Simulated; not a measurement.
Reaction (ligand exchange at the Si–S bond): `CS[SiH2]S` + `CNC` → `CN(C)[SiH2]S` + CH₃SH

Isolated molecules relaxed with PBE0-D4/def2-TZVP; ΔE leaves out vibrations. CBS: MP2 limit from def2 TZ/QZ plus the TZ coupled-cluster correction, frozen cores. This one scheme is used for every species. Functionals use def2-TZVPP. One conformer a species, not always the lowest.

```json
{"level": "ωB97X-V", "ΔE (kcal/mol)": "1.2"}
{"level": "PBE0", "ΔE (kcal/mol)": "3.1"}
{"level": "HF/def2-TZVPP", "ΔE (kcal/mol)": "0.4"}
{"level": "MP2/def2-TZVPP", "ΔE (kcal/mol)": "0.7"}
{"level": "CCSD(T)/def2-TZVPP", "ΔE (kcal/mol)": "0.3"}
{"level": "SCS-MP2/def2-QZVPP", "ΔE (kcal/mol)": "0.6"}
{"level": "HF/CBS(def2)", "ΔE (kcal/mol)": "0.0"}
{"level": "CCSD/CBS(def2)", "ΔE (kcal/mol)": "1.0"}
```

(1) What does CCSD(T)/CBS give? (Estimate.)

Largest T1 diagnostic among the species: 0.011.

Answers

(1) Computed: +1.2 kcal/mol. The listed levels differ from it by 0.0, 1.9, -0.8, -0.5, -0.9, -0.6, -1.2, -0.2 kcal/mol.

CCSD(T)/CBS has its own doubt, a few kJ/mol and more with outer-core shells, so smaller differences from it don't rank the levels.

Wall times of runs on species here (6 to 14 atoms): PBE0-D4/def2-TZVPP single point (4 runs), 0.35 to 4.4 s each; CCSD(T)/def2-TZVPP single point (4 runs), 1.4 s to 14 min each. They ran on 2 to 4 threads of various AMD EPYC, Arm Neoverse and Intel Xeon processors (where recorded). Some hosts were shared, so the times are rough. The program was a development build.
